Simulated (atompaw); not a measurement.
**Building the PAW (atompaw) potential for Re (Z = 75) (PBEsol, scalar-relativistic).**

* Element: rhenium (Re)
* Generator: atompaw 4.2.0.5
* Type: PAW
* Functional: PBEsol
* Relativity: scalar-relativistic
* Frozen core: [Xe] 4f14
* Valence charge: 7
* Reference configuration: 5d5 6s0 6p0 (charge +2)
* Partial waves: 6s (bound, empty): rc 1.95 bohr; 6s channel at 1.05 Ry: rc 1.95 bohr; 6p (bound, empty): rc 2.75 bohr; 6p channel at 3.7 Ry: rc 2.75 bohr; 5d (bound): rc 2.75 bohr; 5d channel at -1.15 Ry: rc 2.75 bohr
* Local potential: troulliermartins scheme with l = 3 at 0 Ry, radius 2.10 bohr
* Core correction: smooth core density matched at 2.10 bohr
* Augmentation charge: sinc compensation charge, radius 2.10 bohr; PAW radius 2.75 bohr; waves and projectors: custom rrkj gramschmidtortho

All-electron outer shells of the reference configuration (PBEsol, scalar-relativistic, ld1.x):

| shell | level (eV) | outermost node (bohr) | outermost maximum (bohr) |
| --- | --- | --- | --- |
| 4f | -58.96 | – | 0.41 |
| 5d | -21.45 | 0.62 | 1.41 |
| 6s | -20.05 | 1.23 | 2.39 |
| 6p | -13.28 | 1.46 | 2.99 |

**Question.** Does this generation succeed?

**Answer.** No. atompaw 4.2.0.5 stopped with "atompaw: The overlap operator has at least one negative eigenvalue!": the overlap operator built from these waves and projectors is not positive definite.

Run time: the atompaw run behind this lasted 15 s of wall time on one thread (processor not recorded).
